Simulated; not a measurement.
Gas-phase electronic energies from the program, PBE0-D4/def2-TZVP geometries. CCSD(T)/CBS is the MP2 limit (def2-TZVPP, def2-QZVPP) plus CCSD(T) − MP2 in def2-TZVPP, frozen cores. This one scheme is used for every species. Functionals use def2-TZVPP. B3LYP here is the variant with VWN-RPA as its local correlation; programs differ in this. For Ge outer-core shells are correlated without core-valence functions, which leaves a few kJ/mol of doubt a bond. Scalar relativity is left out up to krypton. One conformer a species, not always the lowest.

`NC[CH2][GeH3]` + `N[SiH3]` → `[SiH3]N[CH2][GeH3]` + CH₃NH₂  (substitution at a C–C bond)

```csv
level,ΔE (kJ/mol)
PBE,46.5
B3LYP,45.7
MP2/def2-QZVPP,55.4
CCSD/CBS(def2),53.2
```

Task: What does CCSD(T)/CBS give? (An estimate is asked.)

Result: The calculation gave: +53.2 kJ/mol. The listed levels differ from it by -6.7, -7.5, 2.2, 0.0 kJ/mol.

Largest T1 diagnostic among the species: 0.011.

In def2-TZVPP, CCSD(T) changes the Hartree–Fock value by +3.0 kJ/mol (the triples alone add +0.1 kJ/mol) and MP2 changes it by +5.9 kJ/mol.

CCSD(T)/CBS has its own doubt, a few kJ/mol and more with outer-core shells, so smaller differences from it don't rank the levels.

Wall times of runs on species here (7 to 13 atoms): PBE0-D4/def2-TZVPP single point (4 runs), 0.6 to 4.4 s each; CCSD(T)/def2-TZVPP single point (4 runs), 3.6 s to 5.3 min each. They ran on 2 to 4 threads of Arm Neoverse V1 or Arm Neoverse V2 (where recorded). Some hosts were shared with other jobs. The program was a development build.
